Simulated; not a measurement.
Reaction (ligand exchange at a B–C bond): `C#CB(C)F` + HI → `CB(F)I` + acetylene

Gas-phase electronic energies from the program, PBE0-D4/def2-TZVP geometries. CCSD(T)/CBS adds triple-zeta CCSD(T) − MP2 to the extrapolated MP2 energy (def2 sets, frozen cores). This one scheme is used for every species. Functionals use def2-TZVPP. def2 core potentials past Kr. For I outer-core shells are correlated without core-valence functions, which leaves a few kJ/mol of doubt a bond.

Question: Is it downhill or uphill in electronic energy at CCSD(T)/CBS, and by how much? (Estimate.)

Answer: The calculation gave: Downhill: ΔE = -5.1 kcal/mol.

Question: What do these levels give: revPBE-D4, CAM-B3LYP-D4, B2PLYP, r2SCAN, RPA@PBE/def2-TZVPP, SCS-MP2/def2-QZVPP? (Best estimate.)

Answer: the program gave: revPBE-D4 -3.9, CAM-B3LYP-D4 -2.6, B2PLYP -3.5, r2SCAN -3.9, RPA@PBE/def2-TZVPP -3.5, SCS-MP2/def2-QZVPP -5.1 kcal/mol.

Largest T1 diagnostic among the species: 0.013.

Leaving LDA and LC-ωPBE aside and taking each functional with its dispersion term where it has one, the values, not all of them listed here, spread over 2.8 kcal/mol, from PBE-QIDH to B97M-V. At CCSD(T), def2-SVP lies +2.7 kcal/mol from the extrapolated value and def2-TZVPP +1.1 kcal/mol. In def2-TZVPP, CCSD(T) changes the Hartree–Fock value by −1.5 kcal/mol (the triples alone add −0.4 kcal/mol) and MP2 changes it by −3.2 kcal/mol.

Wall-clock times of runs on species here (2 to 9 atoms): revPBE-D4/def2-TZVPP single point (4 runs), 0.3 to 1.6 s each; PBE0-D4/def2-TZVP vibrational analysis (4 runs), 3.6 s to 2.4 min each. They ran on 2 threads (processor not recorded). The program was a development build.
